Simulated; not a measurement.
`[BH2][SbH][CH3]` + `C/N=C/O` → `[CH3][SbH][CH3]` + `BN=CO` at 600 K and 1 bar (formal exchange of groups at the Sb–B bond).

Gas-phase electronic energies from the program, PBE0-D4/def2-TZVP geometries. CCSD(T)/CBS adds triple-zeta CCSD(T) − MP2 to the extrapolated MP2 energy (def2 sets, frozen cores). Elements past krypton have def2 core potentials. For Sb outer-core shells are correlated without core-valence functions, which leaves a few kJ/mol of doubt a bond. One conformer a species, not always the lowest.

```tsv
species	CCSD(T)/CBS energy (Eh)	H − E (kJ/mol)	S (J/(mol·K))
`[BH2][SbH][CH3]`	-306.43061	217.9	402.3
`C/N=C/O`	-208.96897	238.1	347.8
`[CH3][SbH][CH3]`	-320.32575	261.3	404.3
`BN=CO`	-195.12883	194.4	351.0
```

H − E and S are ideal-gas, rigid-rotor, harmonic terms from PBE0-D4/def2-TZVP, for one conformer and one mirror image of each species. 1 Eh = 2625.50 kJ/mol, R = 8.31446 J/(mol·K).

**Question.** By hand: ΔE, ΔH, ΔS and ΔG.

**Answer.** ΔE = (-320.32575) + (-195.12883) − (-306.43061) − (-208.96897) = -0.05500 Eh = -144.4 kJ/mol. Δ(H − E) = 261.3 + 194.4 − 217.9 − 238.1 = -0.3, so ΔH = -144.7 kJ/mol. ΔS = 404.3 + 351.0 − 402.3 − 347.8 = 5.2 J/(mol·K). ΔG = -144.7 − 600 × (5.2)/1000 = -147.8 kJ/mol.

**Question.** By hand: the equilibrium constant, and the temperature at which ΔG would vanish if ΔH and ΔS stayed fixed.

**Answer.** log₁₀ K = −ΔG/(RT ln 10) = 12.9. ΔH and −TΔS have one sign here, so there is no such temperature. One of them is within its doubt of zero, so this could turn.

The number of gas molecules stays the same, so ΔS is small and ΔH decides. A doubt of 5 kJ/mol in ΔE shifts log₁₀ K by 0.4 here. Other conformers and mirror images would add mixing entropy, several J/(mol·K) or more a flexible species. These are equilibria of isolated gas molecules and say nothing of rates. Largest T1 diagnostic: 0.015 (customary marks: 0.02 for closed shells, 0.045 for open ones).

Wall-clock times of runs on species here (8 to 10 atoms): PBE0-D4/def2-TZVP relaxation (4 runs), 11 to 36 s each; PBE0-D4/def2-TZVP vibrational analysis (4 runs), 50 s to 2 min each. They ran on 2 threads of Arm Neoverse N1 or Intel Xeon 6975P-C (where recorded). Some hosts were shared with other jobs. The program was a development build.
